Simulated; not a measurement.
Input (CCSD(T)/def2-SVPD):

Input:
```yaml
crystal:
  periodic: [false, false, false]
  atoms:
    - {symbol: O, position_ang: [-0.00000000, -0.00000000, -1.57305499]}
    - {symbol: Sn, position_ang: [0.00000000, 0.00000000, 0.30243482]}
    - {symbol: H, position_ang: [-0.00000000, -0.00000000, -2.53730097]}
basis:
  gaussian:
    orbitals: def2-SVPD
total_charge: 1
magnetization: {spin_polarized: false}
correlation: {method: ccsd_t, electrons: outside_noble_gas}
output: {forces: true}
```

Output:

```
WARN dft: RAYON_NUM_THREADS=1 ignored (pool sized by the plan → 1); use --threads N
Functional definition: HF
integrals: 0.04 GiB planned
726 factors; integrals over basis functions are off by at most 1.1e-3 eV
mean field: 0.15 GiB planned
mean field evaluation 1: about -7839.6494 eV, gradient 7.6e1 eV
mean field evaluation 2: about -7839.6613 eV, gradient 7.6e1 eV
mean field evaluation 4: about -7850.6794 eV, gradient 7.7e0 eV
mean field evaluation 8: about -7850.8663 eV, gradient 1.3e-1 eV
mean field evaluation 16: about -7850.8417 eV, gradient 1.3e0 eV
mean field -7850.86644327 eV, -288.5140202816 hartree, gradient 6.6e-6 eV, S^2 0.000000; 0 other end points of the search recorded, 0 dependent functions left out
10 core orbitals not correlated
reference -7850.86644327 eV, -288.5140202816 hartree; 5, 5 occupied and 48, 48 virtual orbitals, 726 factors
densities: 0.15 GiB planned
second order -6.91138093 eV of doubles, -0.00000000 eV of singles
coupled cluster: 0.12 GiB planned
cycle   1  -6.84609956 eV  change    6.5e-2 eV  update   1.1e-1
cycle   2  -7.09244689 eV  change   -2.5e-1 eV  update   4.2e-2
cycle   3  -7.18763990 eV  change   -9.5e-2 eV  update   2.5e-2
cycle   4  -7.18308196 eV  change    4.6e-3 eV  update   7.0e-3
cycle   5  -7.17952594 eV  change    3.6e-3 eV  update   3.5e-3
cycle   6  -7.18097768 eV  change   -1.5e-3 eV  update   1.1e-3
cycle   7  -7.18081051 eV  change    1.7e-4 eV  update   3.2e-4
cycle   8  -7.18069194 eV  change    1.2e-4 eV  update   7.7e-5
cycle   9  -7.18069902 eV  change   -7.1e-6 eV  update   2.0e-5
cycle  10  -7.18070087 eV  change   -1.8e-6 eV  update   4.9e-6
perturbative correction -0.23761860 eV, -0.0087323227 hartree
the calculation of the forces begins
Total energy: -7858.28476274 eV, -288.7866384938 hartree
Atom 0 at    -0.000000    -0.000000    -1.573055 Å, force    -0.000000    -0.000000    -1.129617 eV/Å
Atom 1 at     0.000000     0.000000     0.302435 Å, force     0.000000     0.000000     1.171974 eV/Å
Atom 2 at    -0.000000    -0.000000    -2.537301 Å, force    -0.000000     0.000000    -0.042358 eV/Å
Dipole moment:    -0.000000    -0.000000     0.103763 e Å
```
